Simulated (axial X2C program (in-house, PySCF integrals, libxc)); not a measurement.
## Excited states of RfP⁻ by EOM-EE-CCSD

Calculated with an axial X2C code built on PySCF integrals: two-component X2C with atomic mean-field Coulomb and Gaunt terms, Gaussian nuclei, basis Rf dyall-acv3z, P dyall-av3z with contracted cores.

R = 2.277 Å (near the PBE0 minimum at charge -1 of the determinant lowest at the starting distance; the state shown can have its own minimum elsewhere).

Hartree–Fock spinors of RfP⁻ (one of each Kramers pair; a window near the gap, which can cut inner shells):

```tsv
ω	occupied	ε (eV)	character
1/2	yes	-22.59	100% Rf f
1/2	yes	-13.15	60% P s, 13% Rf d, 11% Rf p
1/2	yes	-4.16	47% P p, 35% Rf s, 8% Rf p
1/2	yes	-2.49	48% P p, 25% Rf d, 14% Rf p
3/2	yes	-2.21	54% P p, 32% Rf d, 6% Rf p
1/2	yes	-1.90	32% P p, 30% Rf d, 22% Rf s
1/2	no	2.03	93% Rf p, 3% Rf d, 3% Rf s
3/2	no	2.14	95% Rf p, 4% Rf d
1/2	no	2.14	95% Rf p, 5% Rf d
1/2	no	3.05	92% Rf d, 3% Rf p, 2% P p
1/2	no	3.07	90% Rf d, 6% Rf p, 3% P p
3/2	no	3.07	91% Rf d, 5% Rf p, 3% P p
```

Vertical excitation energies from the closed-shell determinant state of RfP⁻:

```json
{"Ω": "0⁻", "excitation (eV)": "0.813", "cm⁻¹": "6557", "hole of the leading pair": "25% Rf dσ, 25% Rf sσ, 23% P pσ", "particle of the leading pair": "38% Rf pπ, 28% Rf dπ, 17% Rf dσ", "weight of the pair (for Ω = 0 its time-reversed partner can hold as much again)": "0.47", "singles weight": "0.94"}
{"Ω": "1", "excitation (eV)": "0.913", "cm⁻¹": "7366", "hole of the leading pair": "25% P pσ, 25% Rf dσ, 20% Rf sσ", "particle of the leading pair": "34% Rf pπ, 25% Rf dπ, 20% Rf dσ", "weight of the pair (for Ω = 0 its time-reversed partner can hold as much again)": "0.87", "singles weight": "0.93"}
{"Ω": "0⁺", "excitation (eV)": "0.923", "cm⁻¹": "7441", "hole of the leading pair": "26% Rf dσ, 26% P pσ, 23% Rf sσ", "particle of the leading pair": "44% Rf pπ, 31% Rf dπ, 12% Rf dσ", "weight of the pair (for Ω = 0 its time-reversed partner can hold as much again)": "0.46", "singles weight": "0.93"}
{"Ω": "2", "excitation (eV)": "1.350", "cm⁻¹": "10885", "hole of the leading pair": "25% Rf dσ, 25% P pσ, 23% Rf sσ", "particle of the leading pair": "52% Rf pπ, 27% Rf dπ, 12% Rf dδ", "weight of the pair (for Ω = 0 its time-reversed partner can hold as much again)": "0.78", "singles weight": "0.93"}
{"Ω": "1", "excitation (eV)": "1.364", "cm⁻¹": "11000", "hole of the leading pair": "54% P pπ, 32% Rf dπ, 6% Rf pπ", "particle of the leading pair": "37% Rf pπ, 27% Rf dπ, 18% Rf dσ", "weight of the pair (for Ω = 0 its time-reversed partner can hold as much again)": "0.66", "singles weight": "0.91"}
{"Ω": "2", "excitation (eV)": "1.403", "cm⁻¹": "11317", "hole of the leading pair": "54% P pπ, 32% Rf dπ, 6% Rf pπ", "particle of the leading pair": "35% Rf pπ, 24% Rf dπ, 20% Rf dσ", "weight of the pair (for Ω = 0 its time-reversed partner can hold as much again)": "0.87", "singles weight": "0.90"}
{"Ω": "1", "excitation (eV)": "1.456", "cm⁻¹": "11746", "hole of the leading pair": "29% P pσ, 26% Rf dσ, 21% Rf sσ", "particle of the leading pair": "45% Rf dδ, 30% Rf pπ, 16% Rf dπ", "weight of the pair (for Ω = 0 its time-reversed partner can hold as much again)": "0.41", "singles weight": "0.92"}
{"Ω": "0⁻", "excitation (eV)": "1.529", "cm⁻¹": "12333", "hole of the leading pair": "26% P pσ, 25% Rf dσ, 21% Rf sσ", "particle of the leading pair": "36% Rf pσ, 21% Rf dσ, 16% Rf pπ", "weight of the pair (for Ω = 0 its time-reversed partner can hold as much again)": "0.46", "singles weight": "0.93"}
{"Ω": "0⁻", "excitation (eV)": "1.557", "cm⁻¹": "12559", "hole of the leading pair": "47% P pπ, 24% Rf dπ, 11% Rf pπ", "particle of the leading pair": "36% Rf pπ, 26% Rf dπ, 18% Rf dσ", "weight of the pair (for Ω = 0 its time-reversed partner can hold as much again)": "0.36", "singles weight": "0.91"}
{"Ω": "0⁺", "excitation (eV)": "1.558", "cm⁻¹": "12565", "hole of the leading pair": "33% P pπ, 21% Rf dπ, 15% P pσ", "particle of the leading pair": "44% Rf pσ, 37% Rf dσ, 10% Rf sσ", "weight of the pair (for Ω = 0 its time-reversed partner can hold as much again)": "0.28", "singles weight": "0.91"}
{"Ω": "1", "excitation (eV)": "1.559", "cm⁻¹": "12577", "hole of the leading pair": "26% P pσ, 24% Rf dσ, 20% Rf sσ", "particle of the leading pair": "32% Rf pσ, 22% Rf pπ, 17% Rf dσ", "weight of the pair (for Ω = 0 its time-reversed partner can hold as much again)": "0.60", "singles weight": "0.93"}
```

This point took 120 s on 1 thread of Arm Neoverse V1, with other jobs on the host.

Reference electrons by ω block (each with its −ω partner): 1/2: 34, 3/2: 17, 5/2: 7, 7/2: 2. 18 electrons of RfP⁻ correlated (inner shells frozen), 84 natural virtual spinors (a truncated set); levels can be off by some tenths of an eV. Roots sought by Ω: (0: 5, 1: 4, 2: 3, 3: 1); rows need 60 % singles weight and stop where some Ω has no more roots. Missing are any skipped roots, higher Ω and states of a further excitation; these come out far too high here and may in truth be low or lowest. T1 of the reference 0.038 (Lee–Taylor). The highest Hartree–Fock level of the anion lies at -1.90 eV; relaxation, partly offset by correlation, puts the detachment threshold some tenths of an eV to over one eV lower in magnitude, and states above it are held by the basis set and are not bound. Number of frozen shells: Rf 5 s, 4 p, 3 d, 2 f; P 2 s, 1 p. Large amplitudes in the reference (orbital relaxation or multireference character) lower the reliability.
